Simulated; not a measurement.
`C#CN(C)[SiH3]` + `[BH2][SnH2][SiH3]` → `[BH2][SnH2][SiH2][SiH3]` + `C#CNC` at 600 K and 1 bar (formal exchange of groups at the Si–N bond).

Isolated molecules relaxed with PBE0-D4/def2-TZVP; ΔE leaves out vibrations. CCSD(T)/CBS adds triple-zeta CCSD(T) − MP2 to the extrapolated MP2 energy (def2 sets, frozen cores). Elements past krypton have def2 core potentials. For Sn outer-core shells are correlated without core-valence functions, which leaves a few kJ/mol of doubt a bond. Each species was taken in one conformer, which may not be the lowest.

```csv
species,CCSD(T)/CBS energy (Eh),H − E (kJ/mol),S (J/(mol·K))
`C#CN(C)[SiH3]`,-462.07747,297.4,448.9
`[BH2][SnH2][SiH3]`,-532.05307,215.8,458.4
`[BH2][SnH2][SiH2][SiH3]`,-822.33733,282.1,555.6
`C#CNC`,-171.77864,238.5,359.3
```

H − E and S are ideal-gas, rigid-rotor, harmonic terms from PBE0-D4/def2-TZVP, for one conformer and one mirror image of each species. 1 Eh = 2625.50 kJ/mol, R = 8.31446 J/(mol·K).

Task: By hand: ΔE, ΔH, ΔS and ΔG.

Result: ΔE = (-822.33733) + (-171.77864) − (-462.07747) − (-532.05307) = 0.01457 Eh = 38.3 kJ/mol. Δ(H − E) = 282.1 + 238.5 − 297.4 − 215.8 = 7.4, so ΔH = 45.7 kJ/mol. ΔS = 555.6 + 359.3 − 448.9 − 458.4 = 7.6 J/(mol·K). ΔG = 45.7 − 600 × (7.6)/1000 = 41.1 kJ/mol.

Task: By hand: the equilibrium constant, and the temperature at which ΔG would vanish if ΔH and ΔS stayed fixed.

Result: log₁₀ K = −ΔG/(RT ln 10) = -3.6. ΔG = 0 at ΔH/ΔS = 6013 K, far beyond where these terms or the molecules hold.

The number of gas molecules stays the same, so ΔS is small and ΔH decides. A doubt of 5 kJ/mol in ΔE shifts log₁₀ K by 0.4 here. Other conformers and mirror images would add mixing entropy, several J/(mol·K) or more a flexible species. Modes under 60 cm⁻¹, often nearly free rotors, make the harmonic entropy too high. These are equilibria of isolated gas molecules and say nothing of rates. Largest T1 diagnostic: 0.014 (customary marks: 0.02 for closed shells, 0.045 for open ones).

Wall times of runs on species here (9 to 13 atoms): PBE0-D4/def2-TZVP relaxation (4 runs), 15 to 32 s each; PBE0-D4/def2-TZVP vibrational analysis (4 runs), 85 s to 3.2 min each. They ran on 2 to 4 threads of AMD EPYC 7R13 or Arm Neoverse V2 (where recorded). Some hosts were shared, and the program was a development build.
